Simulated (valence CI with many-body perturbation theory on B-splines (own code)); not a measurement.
E1 transitions of Ts102+

Calculated by valence CI with perturbative core correlation (CI+MBPT): five valence electrons over a frozen Dirac-Fock core [Ne], a basis of 9 s, 9 p, 8 d, 6 f, 3 g, 1 h functions for each j, with the one-electron correlation potential Σ1, the two-electron term Σ2, the three-electron term Σ3, Breit, model QED; selected CI, second order for the rest (own B-spline code, finite nucleus).

The last digits are not significant, and no measured levels were compared; by estimate large intervals hold to a few tenths of a per cent, small ones and those within an open d or f shell to about a per cent. Among the levels kept, up to 630 cm⁻¹ of a level comes from second order outside the variational space, and about a tenth of that is noise between levels of different J, which matters for small intervals. The start configuration was taken from a lighter ion of the sequence.

Lines 101 to 150 of 222 in falling wavelength, among levels below 5569.2 eV, chosen from the strongest by gf and those to the six lowest levels. Wavelengths and rates use the calculated energies. Electric multipoles are in the length gauge, E1 and E2 with the static RPA response of the core. Weak lines are less certain than strong ones. Lines between different terms over intervals too small for the method are left out, as are lines whose strength nearly cancels. The highest levels of a list are the least certain.

Levels are named by their leading jj configuration (3d3/2^4 stands for four electrons in 3d with j = 3/2), which in mixed levels can hold well under half, so a name can repeat and another be missing. Letters in brackets count levels of one name in rising energy.

```csv
λ vac (nm),Upper,Lower,A (s⁻¹),log gf,Branch %
1.283,(3s 3p1/2^2 3p3/2 3d5/2) J=7/2 [a],(3s^2 3p1/2 3p3/2 3d3/2) J=5/2 [b],1.30e+11,-1.59,1.6
1.261,(3s 3p1/2^2 3p3/2 3d5/2) J=5/2 [b],(3s^2 3p1/2 3p3/2 3d3/2) J=3/2 [b],8.29e+10,-1.93,0.2
1.253,(3s 3p1/2^2 3p3/2 3d5/2) J=7/2 [b],(3s^2 3p1/2 3p3/2 3d3/2) J=5/2 [b],2.16e+11,-1.39,0.2
1.251,(3s 3p1/2^2 3p3/2 3d5/2) J=1/2,(3s^2 3p1/2 3p3/2 3d3/2) J=1/2 [b],4.02e+11,-1.72,7.0
1.237,(3s^2 3p1/2 3d3/2 3d5/2) J=5/2 [a],(3s^2 3p1/2 3p3/2 3d3/2) J=3/2 [b],9.83e+10,-1.87,0.3
1.223,(3s 3p1/2^2 3p3/2 3d5/2) J=5/2 [b],(3s^2 3p1/2 3p3/2 3d3/2) J=5/2 [b],1.16e+11,-1.81,0.3
1.179,(3s 3p1/2^2 3p3/2 3d5/2) J=3/2 [a],(3s^2 3p1/2 3p3/2 3d3/2) J=3/2 [a],1.23e+11,-1.99,0.5
1.178,(3s^2 3p1/2 3p3/2 3d5/2) J=3/2 [a],(3s^2 3p1/2 3p3/2^2) J=1/2,1.84e+10,-2.82,0.5
1.173,(3s^2 3p1/2 3p3/2 3d5/2) J=7/2 [a],(3s^2 3p1/2 3p3/2^2) J=5/2,1.02e+10,-2.78,3.9
1.155,(3s 3p1/2^2 3p3/2 3d5/2) J=3/2 [a],(3s 3p1/2^2 3p3/2^2) J=1/2,3.04e+11,-1.61,1.3
1.145,(3s^2 3p1/2 3p3/2 3d5/2) J=3/2 [a],(3s^2 3p1/2 3p3/2^2) J=5/2,3.17e+11,-1.60,8.4
1.144,(3s 3p1/2^2 3p3/2 3d5/2) J=3/2 [a],(3s 3p1/2^2 3p3/2^2) J=3/2,1.54e+12,-0.92,6.6
1.139,(3s^2 3p1/2 3p3/2 3d5/2) J=5/2 [a],(3s^2 3p1/2 3p3/2^2) J=5/2,2.24e+12,-0.58,66.2
1.137,(3s^2 3p1/2 3d3/2 3d5/2) J=7/2 [a],(3s^2 3p1/2 3p3/2 3d3/2) J=7/2,1.02e+12,-0.80,12.2
1.133,(3s 3p1/2^2 3p3/2 3d5/2) J=3/2 [b],(3s^2 3p1/2 3p3/2 3d3/2) J=1/2 [a],2.60e+11,-1.70,0.3
1.132,(3s^2 3p1/2 3d3/2 3d5/2) J=5/2 [b],(3s^2 3p1/2 3p3/2 3d3/2) J=3/2 [b],4.27e+12,-0.31,0.8
1.129,(3s^2 3p1/2 3p3/2 3d5/2) J=3/2 [a],(3s^2 3p1/2 3p3/2^2) J=3/2,2.87e+12,-0.66,76.4
1.128,(3s 3p1/2^2 3p3/2 3d5/2) J=5/2 [b],(3s^2 3p1/2 3p3/2 3d3/2) J=5/2 [a],3.66e+11,-1.38,1.1
1.127,(3s^2 3p1/2 3d3/2 3d5/2) J=5/2 [a],(3s^2 3p1/2 3p3/2 3d3/2) J=7/2,1.48e+11,-1.77,0.5
1.122,(3s^2 3p1/2 3p3/2 3d5/2) J=5/2 [a],(3s^2 3p1/2 3p3/2^2) J=3/2,8.86e+11,-1.00,26.2
1.122,(3s 3p1/2^2 3p3/2 3d5/2) J=5/2 [a],(3s 3p1/2^2 3p3/2^2) J=5/2,3.15e+12,-0.45,10.6
1.119,(3s^2 3p1/2^2 3d5/2) J=5/2,(3s^2 3p1/2^2 3p3/2) J=3/2,4.59e+12,-0.29,100.0
1.119,(3s^2 3p1/2 3d3/2 3d5/2) J=5/2 [a],(3s^2 3p1/2 3p3/2 3d3/2) J=3/2 [a],3.16e+12,-0.45,10.8
1.118,(3s^2 3p1/2 3p3/2 3d5/2) J=3/2 [b],(3s^2 3p1/2 3p3/2^2) J=1/2,4.43e+12,-0.48,81.6
1.118,(3s^2 3p1/2 3d3/2 3d5/2) J=7/2 [a],(3s^2 3p1/2 3p3/2 3d3/2) J=5/2 [a],3.64e+12,-0.26,43.8
1.116,(3s^2 3p1/2 3p3/2 3d5/2) J=1/2,(3s^2 3p1/2 3p3/2^2) J=1/2,5.12e+12,-0.72,80.2
1.115,(3s^2 3p1/2 3d3/2 3d5/2) J=3/2 [b],(3s^2 3p1/2 3p3/2 3d3/2) J=3/2 [b],1.14e+12,-1.07,0.2
1.115,(3s^2 3p1/2 3d3/2 3d5/2) J=9/2,(3s^2 3p1/2 3p3/2 3d3/2) J=7/2,4.61e+12,-0.07,99.0
1.114,(3s 3p1/2^2 3p3/2 3d5/2) J=1/2,(3s 3p1/2^2 3p3/2^2) J=1/2,4.20e+12,-0.81,73.5
1.114,(3s^2 3p1/2 3p3/2 3d5/2) J=5/2 [b],(3s^2 3p1/2 3p3/2^2) J=5/2,1.30e+12,-0.84,15.0
1.111,(3s 3p1/2^2 3p3/2 3d5/2) J=3/2 [b],(3s 3p1/2^2 3p3/2^2) J=1/2,3.65e+12,-0.57,4.6
1.110,(3s^2 3p1/2 3d3/2 3d5/2) J=3/2 [a],(3s^2 3p1/2 3p3/2 3d3/2) J=1/2 [a],1.67e+12,-0.91,15.2
1.110,(3s^2 3p1/2 3d3/2 3d5/2) J=3/2 [a],(3s^2 3p1/2 3p3/2 3d3/2) J=3/2 [a],2.67e+12,-0.71,24.2
1.110,(3s^2 3p1/2 3d3/2 3d5/2) J=3/2 [b],(3s^2 3p1/2 3p3/2 3d3/2) J=1/2 [b],3.45e+12,-0.59,0.6
1.109,(3s 3p1/2^2 3p3/2 3d5/2) J=7/2 [a],(3s 3p1/2^2 3p3/2^2) J=5/2,5.17e+12,-0.12,63.8
1.109,(3s^2 3p1/2 3d3/2 3d5/2) J=5/2 [a],(3s^2 3p1/2 3p3/2 3d3/2) J=5/2 [a],1.73e+12,-0.72,5.9
1.106,(3s 3p1/2^2 3p3/2 3d5/2) J=5/2 [b],(3s 3p1/2^2 3p3/2^2) J=3/2,5.84e+12,-0.19,17.2
1.106,(3s^2 3p1/2 3p3/2 3d5/2) J=7/2 [b],(3s^2 3p1/2 3p3/2^2) J=5/2,7.60e+12,0.05,98.9
1.104,(3s 3p1/2^2 3p3/2 3d5/2) J=1/2,(3s 3p1/2^2 3p3/2^2) J=3/2,3.46e+11,-1.90,6.1
1.103,(3s^2 3p1/2 3d3/2 3d5/2) J=1/2,(3s^2 3p1/2 3p3/2 3d3/2) J=1/2 [a],4.15e+12,-0.82,76.3
1.103,(3s^2 3p1/2 3d3/2 3d5/2) J=1/2,(3s^2 3p1/2 3p3/2 3d3/2) J=3/2 [a],1.02e+12,-1.43,18.8
1.102,(3s^2 3p1/2 3d3/2 3d5/2) J=5/2 [b],(3s^2 3p1/2 3p3/2 3d3/2) J=5/2 [b],5.81e+11,-1.20,0.1
1.101,(3s 3p1/2^2 3p3/2 3d5/2) J=3/2 [b],(3s 3p1/2^2 3p3/2^2) J=3/2,4.94e+11,-1.45,0.6
1.100,(3s^2 3p1/2 3d3/2 3d5/2) J=3/2 [a],(3s^2 3p1/2 3p3/2 3d3/2) J=5/2 [a],5.36e+11,-1.41,4.9
1.099,(3s 3p1/2^2 3p3/2 3d5/2) J=3/2 [a],(3s 3p1/2^2 3p3/2^2) J=5/2,6.21e+11,-1.35,2.7
1.099,(3s^2 3p1/2 3d3/2 3d5/2) J=7/2 [b],(3s^2 3p1/2 3p3/2 3d3/2) J=5/2 [b],4.63e+12,-0.17,1.0
1.098,(3s^2 3p1/2 3p3/2 3d5/2) J=5/2 [b],(3s^2 3p1/2 3p3/2^2) J=3/2,7.15e+12,-0.11,82.8
1.089,(3s 3p1/2^2 3d3/2^2) J=3/2,(3s^2 3p1/2 3p3/2^2) J=1/2,1.96e+09,-3.86,0.8
1.089,(3s^2 3p1/2 3p3/2 3d5/2) J=3/2 [b],(3s^2 3p1/2 3p3/2^2) J=5/2,5.53e+11,-1.41,10.2
1.087,(3s^2 3p1/2 3d3/2 3d5/2) J=5/2 [a],(3s 3p1/2^2 3p3/2^2) J=3/2,1.78e+11,-1.72,0.6
```

Task: How does gf follow from A for the line at 1.101 nm?

Result: gf = 1.4992 × (2J+1)_upper × A / σ², with σ = 9083920 cm⁻¹ and 2J+1 = 4: gf = 0.0359.

Cost: the run behind this took 2.4 min of wall time on one thread of Intel Xeon Platinum 8559C (Emerald Rapids). The host was shared with other jobs.
